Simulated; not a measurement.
The numbers below are computed, except where a source is named.
Tl4+, 77 electrons, occupied as [Xe] 4f14 5d8 6p1 (not the ground configuration). Level of theory: scalar-relativistic Kohn-Sham, exchange-only PBE, spin-polarised, spherical densities, point nucleus; open shells are filled with parallel spins first (spin-orbit coupling, left out, can overturn this in heavy ions) (a radial shooting solver on a logarithmic mesh with Libxc functionals).

Normalised radial functions P(r) = r R(r), r in bohr:

| r | 4f up | 6p up |
|---|---|---|
| 0.001763 | 0.0000 | 0.0028 |
| 0.002371 | 0.0000 | 0.0045 |
| 0.003213 | 0.0000 | 0.0074 |
| 0.004319 | 0.0000 | 0.0119 |
| 0.005807 | 0.0000 | 0.0189 |
| 0.007871 | 0.0001 | 0.0298 |
| 0.01058 | 0.0002 | 0.0452 |
| 0.01434 | 0.0006 | 0.0666 |
| 0.01928 | 0.0017 | 0.0916 |
| 0.02592 | 0.0049 | 0.1152 |
| 0.03513 | 0.0135 | 0.1256 |
| 0.04723 | 0.0349 | 0.1038 |
| 0.06402 | 0.0866 | 0.0319 |
| 0.08607 | 0.1936 | -0.0770 |
| 0.1157 | 0.3917 | -0.1666 |
| 0.1568 | 0.7109 | -0.1418 |
| 0.2108 | 1.0931 | 0.0321 |
| 0.2858 | 1.4195 | 0.2281 |
| 0.3842 | 1.4985 | 0.2033 |
| 0.5165 | 1.2745 | -0.0850 |
| 0.7 | 0.8469 | -0.3743 |
| 0.9412 | 0.4358 | -0.3118 |
| 1.276 | 0.1584 | 0.1322 |
| 1.715 | 0.0398 | 0.6043 |
| 2.306 | 0.0061 | 0.7620 |
| 3.125 | 0.0004 | 0.5381 |
| 4.201 | 0.0000 | 0.2206 |
| 5.694 | 0.0000 | 0.0432 |
| 7.655 | 0.0000 | 0.0036 |

4f up: eigenvalue -165.49 eV, 0 radial nodes, <r> = 0.467 bohr, 90 % of the charge inside 0.745 bohr. 6p up: eigenvalue -37.161 eV, 4 radial nodes at r = 0.0703, 0.202, 0.480, 1.18 bohr, <r> = 2.43 bohr, 90 % of the charge inside 3.46 bohr.

The calculation behind this took 0.33 s (wall time) on one thread (processor not recorded).
